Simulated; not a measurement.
These are B3LYP-D3(BJ)/def2-TZVP run with values and carry that method's errors. No frequencies were computed at this level.

Input:
```yaml
crystal:
  periodic: [false, false, false]
  atoms:
    - { symbol: C, position_ang: [-1.178233, 0.258905, 0.096148] }
    - { symbol: C, position_ang: [0.066579, -0.527237, -0.128742] }
    - { symbol: C, position_ang: [1.299592, -0.049916, -0.049378] }
    - { symbol: Cl, position_ang: [1.680095, 1.585504, 0.333087] }
    - { symbol: Cl, position_ang: [2.690801, -1.033909, -0.326042] }
    - { symbol: H, position_ang: [-1.798794, 0.228351, -0.798286] }
    - { symbol: H, position_ang: [-0.953531, 1.292602, 0.338334] }
    - { symbol: H, position_ang: [-1.749645, -0.18286, 0.91124] }
    - { symbol: H, position_ang: [-0.056863, -1.57144, -0.376362] }
basis:
  gaussian: { orbitals: def2-tzvp }
hamiltonian:
  xc: b3lyp
  dispersion: d3bj
relax:
  max_steps: 150
```

Output:

```
Functional definition: B3LYP
1242 factors; their error is unknown
mean field evaluation 1: about -28213.2018 eV, gradient 6.6e1 eV
mean field evaluation 2: about -28197.4930 eV, gradient 9.8e1 eV
mean field evaluation 4: about -28223.5874 eV, gradient 8.3e0 eV
mean field evaluation 8: about -28223.7456 eV, gradient 1.6e-1 eV
mean field evaluation 16: about -28223.7947 eV, gradient 6.6e-4 eV
mean field -28223.79471387 eV, -1037.2053249594 hartree, gradient 2.1e-5 eV, S^2 0.000000; 0 other end points of the search recorded, 0 dependent functions left out
reference -28223.79498664 eV, -1037.2053349835 hartree; 28, 28 occupied and 163, 163 virtual orbitals, 1242 factors
relax step   1: F+E_penalty+E_count = -28224.20128163 eV  Δ(F+E_penalty+E_count) = +0.000e0 eV  max|allowed force component| = 3.048e-1 eV/Å  Δτ_max = 0.0000 Å  (30 SCF iters, accepted)
these checks for a lower state are left out or cut short: starts, cluster_reference, orbital_swaps, neighbouring_geometries, increment
1242 factors; their error is unknown
mean field -28223.80457502 eV, -1037.2056873501 hartree, gradient 1.5e-5 eV, S^2 0.000000; 0 other end points of the search recorded, 0 dependent functions left out
reference -28223.80484844 eV, -1037.2056973982 hartree; 28, 28 occupied and 163, 163 virtual orbitals, 1242 factors
relax step   2: F+E_penalty+E_count = -28224.20945839 eV  Δ(F+E_penalty+E_count) = -8.177e-3 eV  max|allowed force component| = 1.590e-1 eV/Å  Δτ_max = 0.0247 Å  (33 SCF iters, accepted)
these checks for a lower state are left out or cut short: starts, cluster_reference, orbital_swaps, neighbouring_geometries, increment
1242 factors; their error is unknown
mean field evaluation 32: about -28223.8072 eV, gradient 5.0e-3 eV
mean field -28223.80716785 eV, -1037.2057826349 hartree, gradient 1.4e-5 eV, S^2 0.000000; 0 other end points of the search recorded, 0 dependent functions left out
reference -28223.80744164 eV, -1037.2057926965 hartree; 28, 28 occupied and 163, 163 virtual orbitals, 1242 factors
relax step   3: F+E_penalty+E_count = -28224.21127032 eV  Δ(F+E_penalty+E_count) = -1.812e-3 eV  max|allowed force component| = 3.614e-2 eV/Å  Δτ_max = 0.0108 Å  (34 SCF iters, accepted)
these checks for a lower state are left out or cut short: starts, cluster_reference, orbital_swaps, neighbouring_geometries, increment
1242 factors; their error is unknown
mean field -28223.80724980 eV, -1037.2057856465 hartree, gradient 1.4e-5 eV, S^2 0.000000; 0 other end points of the search recorded, 0 dependent functions left out
reference -28223.80752359 eV, -1037.2057957082 hartree; 28, 28 occupied and 163, 163 virtual orbitals, 1242 factors
relax step   4: F+E_penalty+E_count = -28224.21133129 eV  Δ(F+E_penalty+E_count) = -6.098e-5 eV  max|allowed force component| = 1.169e-2 eV/Å  Δτ_max = 0.0014 Å  (35 SCF iters, accepted)
these checks for a lower state are left out or cut short: starts, cluster_reference, orbital_swaps, neighbouring_geometries, increment
1242 factors; their error is unknown
mean field -28223.80719833 eV, -1037.2057837551 hartree, gradient 1.4e-5 eV, S^2 0.000000; 0 other end points of the search recorded, 0 dependent functions left out
reference -28223.80747212 eV, -1037.2057938164 hartree; 28, 28 occupied and 163, 163 virtual orbitals, 1242 factors
relax step   5: F+E_penalty+E_count = -28224.21132614 eV  Δ(F+E_penalty+E_count) = +5.158e-6 eV  max|allowed force component| = 1.336e-2 eV/Å  Δτ_max = 0.0019 Å  (34 SCF iters, rejected (line search))
these checks for a lower state are left out or cut short: starts, cluster_reference, orbital_swaps, neighbouring_geometries, increment
1242 factors; their error is unknown
mean field -28223.80720266 eV, -1037.2057839143 hartree, gradient 1.4e-5 eV, S^2 0.000000; 0 other end points of the search recorded, 0 dependent functions left out
reference -28223.80747645 eV, -1037.2057939756 hartree; 28, 28 occupied and 163, 163 virtual orbitals, 1242 factors
relax step   6: F+E_penalty+E_count = -28224.21133796 eV  Δ(F+E_penalty+E_count) = -6.666e-6 eV  max|allowed force component| = 4.211e-3 eV/Å  Δτ_max = 0.0010 Å  (35 SCF iters, accepted)
1242 factors; their error is unknown
mean field evaluation 64: about -28198.0363 eV, gradient 9.7e1 eV
mean field -28223.80720266 eV, -1037.2057839143 hartree, gradient 1.4e-5 eV, S^2 0.000000; 1 other end points of the search recorded, 0 dependent functions left out
reference -28223.80747645 eV, -1037.2057939756 hartree; 28, 28 occupied and 163, 163 virtual orbitals, 1242 factors
Total energy: -28224.21161175 eV, -1037.2206456739 hartree
Atom 0 at    -1.185310     0.258179     0.096241 Å, force     0.000820     0.000691     0.000084 eV/Å
Atom 1 at     0.069519    -0.516905    -0.126139 Å, force     0.003969     0.001002    -0.000874 eV/Å
Atom 2 at     1.309131    -0.051240    -0.049983 Å, force    -0.004211    -0.000159     0.000573 eV/Å
Atom 3 at     1.706356     1.593030     0.333961 Å, force     0.000206    -0.000854    -0.000195 eV/Å
Atom 4 at     2.695075    -1.057492    -0.331947 Å, force    -0.000581    -0.000157    -0.000076 eV/Å
Atom 5 at    -1.814624     0.226708    -0.797259 Å, force     0.000180    -0.000088    -0.000185 eV/Å
Atom 6 at    -0.985137     1.298712     0.340914 Å, force    -0.001052     0.000150     0.000128 eV/Å
Atom 7 at    -1.766009    -0.184163     0.910176 Å, force     0.000616    -0.000350     0.000090 eV/Å
Atom 8 at    -0.029001    -1.566828    -0.375965 Å, force     0.000053    -0.000234     0.000456 eV/Å
Dipole moment:    -0.386242    -0.077898    -0.007653 e Å
```

Cost: about 70 core-seconds (a rough figure).
